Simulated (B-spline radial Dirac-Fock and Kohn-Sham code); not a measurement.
These are calculated numbers from a radial atomic solver; the model is Dirac-Fock ΔSCF + Breit + QED. Free neutral atoms.

Problem. Order these X-ray lines by photon energy, lowest first.
A. Hf Lγ2
B. Tb Lβ3
C. Np Lβ15
D. Dy Lγ5
E. W Lγ5
F. Er Lα2

Solution. F (6905.7 eV), B (7100.8 eV), D (8159.3 eV), A (10833.4 eV), E (10941.5 eV), C (16789.4 eV).
